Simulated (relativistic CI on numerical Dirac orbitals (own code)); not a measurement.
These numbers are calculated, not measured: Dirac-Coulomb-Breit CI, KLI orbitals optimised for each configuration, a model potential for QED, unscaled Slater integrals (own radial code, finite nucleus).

Configurations in the expansion (outside the closed core [Ne]): 3s²3p⁶3d⁶, 3s²3p⁵3d⁷, 3s²3p⁴3d⁸, 3s3p⁶3d⁷, 3p⁶3d⁸, 3s²3p⁶3d⁵4s, 3s3p⁵3d⁸, 3s²3p⁶3d⁵4p, 3s²3p⁶3d⁵4d, 3s²3p⁴3d⁷4s, 3s²3p⁵3d⁶4s, 3s²3p⁶3d⁴4s², 3s²3p⁶3d⁵4f, 3s²3p⁴3d⁷4p, 3s²3p⁶3d⁴4s4p, 3s²3p⁵3d⁶4p, 3s²3p⁴3d⁷4d, 3s²3p⁵3d⁵4s², 3s²3p⁶3d⁴4p², 3s²3p⁵3d⁶4d, 3p⁶3d⁷4s, 3p⁶3d⁷4p. Levels of other configurations are missing.

At this charge energies of transitions that change n are usually good to better than 1 %, and those within a shell (Δn = 0) to a few per cent.

Outline of the computed level scheme of Og XCV. Lowest level of each configuration: 3s²3p⁶3d⁶ ³F4 at 0.00 eV; 3s²3p⁵3d⁷ ⁵G°6 at 1223.77 eV.

Some strong electric-dipole decays among the lowest 45 levels: 3s²3p⁵3d⁷ ³D°3 → 3s²3p⁶3d⁶ ³F4 (1.8e+13 s⁻¹); 3s²3p⁵3d⁷ ³F°4 → 3s²3p⁶3d⁶ ³F4 (1.5e+13 s⁻¹); 3s²3p⁵3d⁷ ³P°1 → 3s²3p⁶3d⁶ ³P2 (1.3e+13 s⁻¹); 3s²3p⁵3d⁷ ³P°1 → 3s²3p⁶3d⁶ ³P0 (8.1e+12 s⁻¹); 3s²3p⁵3d⁷ ³P°2 → 3s²3p⁶3d⁶ ³P2 (8.0e+12 s⁻¹); 3s²3p⁵3d⁷ ¹P°1 → 3s²3p⁶3d⁶ ³P2 (6.8e+12 s⁻¹); 3s²3p⁵3d⁷ ³D°3 → 3s²3p⁶3d⁶ ³P2 (4.8e+12 s⁻¹); 3s²3p⁵3d⁷ ³G°5 → 3s²3p⁶3d⁶ ³F4 (2.7e+12 s⁻¹).

LS names give the leading component of a level, which can be under half, so a name can repeat, a term be missing and a line seem to break the LS rules.

The run behind this needed 17 s on one thread (processor not recorded).
